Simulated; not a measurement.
Consider the ligand exchange at a Ge–N bond: `[GeH3][NH][GeH3]` + `C[SiH2]N` → `C[SiH2][NH][GeH3]` + `[NH2][GeH3]`.

Calculated with an electronic-structure code (gas phase, PBE0-D4/def2-TZVP geometries, no zero-point term in ΔE). CCSD(T)/CBS adds triple-zeta CCSD(T) − MP2 to the extrapolated MP2 energy (def2 sets, frozen cores). DFT in def2-TZVPP. HSE06 is defined as in plane-wave codes. For Ge outer-core shells are correlated without core-valence functions, which leaves a few kJ/mol of doubt a bond. Scalar relativity is left out up to krypton. Each species was taken in one conformer, which may not be the lowest.

| level | ΔE (kJ/mol) |
| --- | --- |
| LDA (SPW92) | -2.9 |
| HSE06-D4 | -4.1 |
| CAM-B3LYP-D4 | -3.4 |
| ωB97M-V | -3.7 |
| BLYP | -3.2 |
| CCSD(T)/def2-SVP | -4.3 |
| HF/def2-TZVPP | -2.8 |
| CCSD/def2-TZVPP | -3.6 |

Problem. What does CCSD(T)/CBS give? (Estimate.)

Solution. Computed: -2.9 kJ/mol. The listed levels differ from it by 0.0, -1.2, -0.5, -0.8, -0.3, -1.4, 0.1, -0.7 kJ/mol.

Problem. What do rigid-rotor, harmonic-oscillator terms from PBE0-D4/def2-TZVP frequencies (298.15 K, 1 bar) make of the CCSD(T)/CBS value? (Estimate.)

Solution. Computed: ΔZPE = +1.3 kJ/mol, ΔH = -2.1 kJ/mol, ΔS = 0 J/(mol·K), ΔG = -2.2 kJ/mol. Modes under 50 cm⁻¹ make the entropy rough.

Largest T1 diagnostic among the species: 0.011.

Leaving LDA and LC-ωPBE aside and taking each functional with its dispersion term where it has one, the values, not all of them listed here, spread over 2.3 kJ/mol, from revPBE-D4 to B2PLYP.

CCSD(T)/CBS has its own doubt, a few kJ/mol and more with outer-core shells, so smaller differences from it don't rank the levels.

Wall-clock times of runs on species here (7 to 13 atoms): revPBE-D4/def2-TZVPP single point (4 runs), 1.1 to 2.4 s each; CAM-B3LYP-D4/def2-TZVPP single point (4 runs), 1.6 to 4.5 s each; B97M-V/def2-TZVPP single point (4 runs), 4.7 to 11 s each; PBE0-D4/def2-TZVP vibrational analysis (4 runs), 38 s to 2.9 min each. They ran on 2 to 4 threads of Arm Neoverse V2 (where recorded). Some hosts were shared with other jobs. The program was a development build.
